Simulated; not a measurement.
Species: Ba+. Configuration: [Xe] 7s1 (not the ground configuration).

Method: scalar-relativistic Kohn-Sham, AM05, spin-unpolarised, spherical densities, finite nucleus; Fermi nuclear charge, rms radius 4.8378 fm; computed with a radial shooting solver on a logarithmic mesh with Libxc functionals.

Energy parts (eV):
total: -221197.51
kinetic: 233444.99
electron-nucleus: -534902.56
Hartree: 85463.71
exchange-correlation: -5203.64

Orbitals (lengths in bohr, moments of r in powers of bohr; <r^-3> diverges for s and p1/2; r(max) is where P^2 peaks):
1s: occ. 2; eigenvalue (eV) -37228.46; r(max) 0.01644
2s: occ. 2; eigenvalue (eV) -5892.939; r(max) 0.09295
2p: occ. 6; eigenvalue (eV) -5287.292; r(max) 0.07465; <r^-3> 7017
3s: occ. 2; eigenvalue (eV) -1250.415; r(max) 0.2666
3p: occ. 6; eigenvalue (eV) -1056.233; r(max) 0.2608; <r^-3> 1379
3d: occ. 10; eigenvalue (eV) -773.7160; r(max) 0.2150; <r^-3> 189.8
4s: occ. 2; eigenvalue (eV) -252.0699; r(max) 0.6250
4p: occ. 6; eigenvalue (eV) -189.3778; r(max) 0.6537; <r^-3> 289.8
4d: occ. 10; eigenvalue (eV) -98.3252; r(max) 0.6954; <r^-3> 32.01
5s: occ. 2; eigenvalue (eV) -42.3038; r(max) 1.469
5p: occ. 6; eigenvalue (eV) -27.2235; r(max) 1.667; <r^-3> 40.14
6s: occ. 0; eigenvalue (eV) -8.7104; r(max) 3.606
6p: occ. 0; eigenvalue (eV) -5.8067; r(max) 4.501; <r^-3> 4.521
7s: occ. 1; eigenvalue (eV) -3.9745; r(max) 8.484

The highest occupied level is 7s at -3.974 eV. The configuration is held as typed, so some empty levels lie below it. Summed over all electrons, <r^2> = 123.8 bohr^2, which gives a Langevin (diamagnetic) susceptibility term of -98 x 10^-6 cm^3/mol.

Time and hardware: the run behind this took 0.19 s on one thread (processor not recorded).
